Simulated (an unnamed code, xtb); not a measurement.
One start, two levels: F2H4OSi2, drawn as F[SiH](F)O[SiH3].

```xyz
9

Si    -0.6214    -1.1321     0.5377
F      1.8129     2.3047    -0.0273
F     -0.7373     1.8470    -0.9366
Si     0.6789     1.1105    -0.3886
O      0.3532     0.1967     1.0336
H     -1.8805    -0.6521    -0.0548
H      0.1073    -1.9682    -0.4301
H     -0.9441    -1.9545     1.7130
H      1.2311     0.2483    -1.4470
```
Charge 0, spin multiplicity 1.

With GFN2-xTB in xtb 6.7.1 the first stationary point (very flat minimum (lowest mode 15 cm⁻¹; its symmetry is not resolved)) lies 25.0 kcal/mol below the start; the intended bonds are there; point group C1.

Question: What does PBE0/def2-TZVP, restricted in the unnamed code give from the same start?

Answer: The same connectivity: the first stationary point (very flat minimum (lowest mode 14 cm⁻¹; its symmetry is not resolved)) lies 21.5 kcal/mol below the start; the intended bonds are there; point group C1.
Distances (Å): Si1–O5 1.644, Si1–H6 1.483, Si1–H7 1.481, Si1–H8 1.483, F2–Si4 1.582, F3–Si4 1.582, Si4–O5 1.599, Si4–H9 1.464; angles (°): O5–Si1–H6 109.6, O5–Si1–H7 107.7, O5–Si1–H8 109.4, H6–Si1–H7 110.1, H6–Si1–H8 109.9, H7–Si1–H8 110.1, F2–Si4–F3 106.6, F2–Si4–O5 110.1, F2–Si4–H9 109.4, F3–Si4–O5 110.1, F3–Si4–H9 109.4, O5–Si4–H9 111.1, Si1–O5–Si4 154.6.  Bonds are judged by distance (1.2 times the sum of covalent radii, 1.32 for bridging hydrogen, 1.5 where pieces are held stiffly; atoms across a flat four-ring of two O, N, S or halogen bridges, and doubly bridged s-block atoms, are not joined).
